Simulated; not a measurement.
At LXXVI, configuration [Ne].

Method: scalar-relativistic Kohn-Sham, exchange-only LDA, spin-polarised, spherical densities, point nucleus; computed with a radial shooting solver on a logarithmic mesh with Libxc functionals.

Energy parts (hartree):
| part | energy |
|---|---|
| total | -15078.9551 |
| kinetic | 18044.2996 |
| electron-nucleus | -33929.4470 |
| Hartree | 956.1633 |
| exchange | -149.9710 |

Orbitals (lengths in bohr, moments of r in powers of bohr):
\begin{tabular}{lrrr}
orbital & occ. & eigenvalue (hartree) & <r> \\ \hline
1s & 2 & -3793.448 & 0.01527 \\
2s & 2 & -893.4892 & 0.06340 \\
2p & 6 & -799.8178 & 0.05775 \\
\end{tabular}

The highest occupied level is 2p at -21764 eV. For comparison, the ionisation energy in NIST's Atomic Spectra Database is 21210 eV (theoretical). In exact Kohn-Sham theory the highest level is minus the ionisation energy, but local and semilocal functionals leave it too shallow, through self-interaction and a potential that decays too fast; potentials with the right tail come closer. Summed over all electrons, <r^2> = 0.03457 bohr^2, which gives a Langevin (diamagnetic) susceptibility term of -0.0274 x 10^-6 cm^3/mol.

Beside tabulated values, note that scalar-relativistic runs lack spin-orbit coupling.

Timing: the run behind this took 0.08 s (wall time) on one thread (processor not recorded).
